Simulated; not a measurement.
Molecule: H4O2, net charge 1, doublet state. It need not be the lowest isomer of its formula. 
Geometry from a B3LYP-D3(BJ)/def2-TZVP optimisation:
```
O
H 1 0.9738
H 1 0.9746 2 111.55
H 1 1.0721 2 116.19 3 134.12
O 4 1.4272 1 172.49 2 -161.19
H 5 0.9847 4 121.81 1 -144.09
```
Charge +1, spin multiplicity 2.

Quantity: vertical ionisation energy (to the triplet state of charge +2; each state is the SCF solution reached for its spin), in eV. Correlated levels leave the core frozen unless marked. Open shells are spin-unrestricted. Spin-orbit coupling is left out. No relativistic terms. Basis-set limits of correlation are two-point, X^-3; Hartree-Fock from the larger set. [CCSD(T)-MP2]/basis is that difference in the basis named.

```
level                                                          program  vertical ionisation energy (eV)
-------------------------------------------------------------  -------  -------------------------------
SVWN5/def2-TZVPD                                               unnamed                            19.85
B3LYP/def2-TZVPD                                               unnamed                                ?
BHLYP/def2-TZVPD                                               unnamed                            19.94
wB97M-V/def2-TZVPD                                             unnamed                                ?
wB97X-V/def2-TZVPD                                             unnamed                                ?
SCS-MP2/def2-SVPD                                              unnamed                            19.89
SCS-MP2/aug-cc-pVTZ                                            unnamed                            20.07
CCSD/def2-SVPD                                                 unnamed                                ?
RI-MP2/CBS(aug-cc-pVTZ,aug-cc-pVQZ)+[CCSD(T)-MP2]/aug-cc-pVTZ  unnamed                            20.15
```

Task: Fill in the missing entries.

Result: 
- B3LYP/def2-TZVPD, vertical ionisation energy (eV): 20.04
- wB97M-V/def2-TZVPD, vertical ionisation energy (eV): 20.02
- wB97X-V/def2-TZVPD, vertical ionisation energy (eV): 20.10
- CCSD/def2-SVPD, vertical ionisation energy (eV): 19.80
